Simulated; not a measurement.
Yb III, configuration [Xe] 4f14. All-electron calculation, Dirac Kohn-Sham, PW91, spin-unpolarised, spherical densities, finite nucleus; Fermi nuclear charge, rms radius 5.3108 fm. Program: a radial shooting solver on a logarithmic mesh with Libxc functionals.

Unscreened Slater integrals over Kohn-Sham orbitals (eV). Large and small components are both included.

F0(4f7/2,4f7/2): 32.774
F2(4f7/2,4f7/2): 15.078
F4(4f7/2,4f7/2): 9.3700
F6(4f7/2,4f7/2): 6.7168
F0(4f7/2,4f5/2): 33.151
F2(4f7/2,4f5/2): 15.280
F4(4f7/2,4f5/2): 9.5009
G2(4f7/2,4f5/2): 15.235
G4(4f7/2,4f5/2): 9.4745
G6(4f7/2,4f5/2): 6.7935
F0(4f7/2,5p3/2): 20.015
F2(4f7/2,5p3/2): 6.6125
G2(4f7/2,5p3/2): 3.5469
G4(4f7/2,5p3/2): 2.6810
F0(4f7/2,5p1/2): 21.353
G4(4f7/2,5p1/2): 3.1756
F0(4f5/2,4f5/2): 33.539
F2(4f5/2,4f5/2): 15.491
F4(4f5/2,4f5/2): 9.6379
F0(4f5/2,5p3/2): 20.113
F2(4f5/2,5p3/2): 6.5443
G2(4f5/2,5p3/2): 3.4263
G4(4f5/2,5p3/2): 2.6049
F0(4f5/2,5p1/2): 21.469
G2(4f5/2,5p1/2): 4.1232
F0(5p3/2,5p3/2): 16.630
F2(5p3/2,5p3/2): 8.9054
F0(5p3/2,5p1/2): 17.269
G2(5p3/2,5p1/2): 9.1053
F0(5p1/2,5p1/2): 18.010

The calculation behind this took 0.18 s on one thread (processor not recorded).
